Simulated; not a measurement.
Exchange energies: the exact (Fock) value of the Kohn-Sham orbitals and density-functional approximations, in hartree. Species: Ra52+ [Kr]; Hg [Hg]; Cr+ [Ar] 3d5; Cr+ [Ar] 3d5. Method: non-relativistic Kohn-Sham, r2SCAN, spin-polarised, spherical densities, point nucleus; meta-GGA in the generalised Kohn-Sham scheme; computed with a radial shooting solver on a logarithmic mesh with Libxc functionals. Every spin shell is full or empty, so the densities are truly spherical. Functionals are evaluated on that one density, not self-consistently.

functional     Ra52+        Hg       Cr+       Cr+
exact       -292.480  -345.132  -47.5992  -47.5992
LDA          -278.61   -332.07   -44.471   -44.471
PBE          -291.29   -344.01   -47.451   -47.451
revPBE       -291.76   -344.30   -47.590   -47.590
PW86         -291.79   -343.86   -47.818   -47.818
WC           -290.07   -343.04   -47.076   -47.076
AM05         -279.70   -332.74   -44.805   -44.805
APBE         -293.37   -346.04   -47.924   -47.924
TASK         -286.21   -338.87   -46.308   -46.308

Run times: 4 timed runs behind this took 0.21 to 0.43 s of wall time each, on one thread of Arm Neoverse N1. The hosts were shared, so the times are rough.
